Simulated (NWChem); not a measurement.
```csv
,SMILES,formula,geometry optimised at
A,[NH2][Ge][Br],"GeNH2Br, singlet",PBE0/def2-SVP
B,CC[Se]N,C2H7NSe,B3LYP/6-31G* (spherical d)
C,F[C@H]1C=C(Cl)C1,C4H4ClF,PBE0/def2-SVP
D,C1OC(=CO1)F,C3H3FO2,PBE0/def2-SVP
```

### Question
Rank by dipole moment, lowest first, as NWChem gives it at PBE/6-311G**. Flexible species stand in one conformer each, which need not be the lowest.

### Answer
D (0.81 D), C (1.11 D), B (2.52 D), A (3.20 D)
